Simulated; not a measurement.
Results of a calculation; reference values are marked as such.
The francium ion Fr53+, 34 electrons, occupied as [Ar] 3d10 4s2 4p4. Level of theory: Dirac Kohn-Sham, LB94 model potential, spin-unpolarised, spherical densities, finite nucleus; open shells fill j = l - 1/2 first; Fermi nuclear charge, rms radius 5.6951 fm (a radial shooting solver on a logarithmic mesh with Libxc functionals).

Radial electron density D(r) = 4 pi r^2 rho(r):

```
   r/bohr * D(r) (the largest magnitude, 162, reaches the edge; | marks zero)
 0.001179 |      *
 0.001329 |        *
 0.001499 |         *
  0.00169 |           *
 0.001905 |            *
 0.002148 |               *
 0.002422 |                 *
 0.002731 |                   *
 0.003055 |                      *
 0.003444 |                         *
 0.003883 |                            *
 0.004378 |                               *
 0.004936 |                                  *
 0.005566 |                                     *
 0.006275 |                                       *
 0.007075 |                                         *
 0.007978 |                                           *
 0.008923 |                                           *
  0.01006 |                                            *
  0.01134 |                                           *
  0.01279 |                                          *
  0.01442 |                                         *
  0.01626 |                                       *
  0.01833 |                                      *
  0.02067 |                                      *
   0.0233 |                                       *
  0.02607 |                                         *
  0.02939 |                                             *
  0.03314 |                                                 *
  0.03736 |                                                    *
  0.04212 |                                                      *
   0.0475 |                                                      *
  0.05355 |                                                    *
  0.06038 |                                                *
  0.06808 |                                            *
  0.07614 |                                         *
  0.08585 |                                         *
   0.0968 |                                           *
   0.1091 |                                              *
   0.1231 |                                                *
   0.1387 |                                               *
   0.1564 |                                          *
   0.1764 |                                 *
   0.1989 |                        *
   0.2224 |                  *
   0.2508 |              *
   0.2828 |           *
   0.3188 |          *
   0.3595 |       *
   0.4053 |     *
    0.457 |  *
   0.5152 |*
   0.5809 *
   0.6498 *
   0.7326 *
    0.826 *
   0.9314 *
```

D(r) has 3 maxima, at r = 0.00974, 0.0449, 0.127 bohr, and minima at 0.0197, 0.0825 bohr, inside which lie 2.07, 10.93 electrons.

Cost: the run behind this took 0.16 s of wall time on one thread (processor not recorded).
